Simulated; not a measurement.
The gradient vanishes at this geometry of Sb2Te.

```xyz
3

Sb    -0.7217     0.0000    -1.5735
Te     1.4433     0.0000     0.0000
Sb    -0.7217     0.0000     1.5735
```
Charge 0, spin multiplicity 1.

**Question.** Is this stationary point a minimum or a saddle point for B3LYP (VWN5)-D3(BJ)/def2-TZVP with def2 ECPs, restricted as run? Give the evidence from the Hessian.

**Answer.** Minimum. Vibrational wavenumbers (cm⁻¹): 116, 179, 230. The finite-difference Hessian keeps the D3 coordination weights fixed. Another start of this set ends 24.6 kcal/mol lower at this level (planar, 3 bonds (2 Sb with 2 neighbours, 1 Te with 2 neighbours); that end against this one: Sb–Sb 2.62 against 3.15 Å; Sb–Te 2.84 against 2.68 Å; sorted bond angles differing by up to 17°; C2v). Spin–orbit coupling is left out, which matters for heavy atoms. The multiplicity was held at 1; other spin states were not compared, and one may lie lower. Another run has a much lower point of the same bonds, symmetry and general shape, so this may be another electronic state.
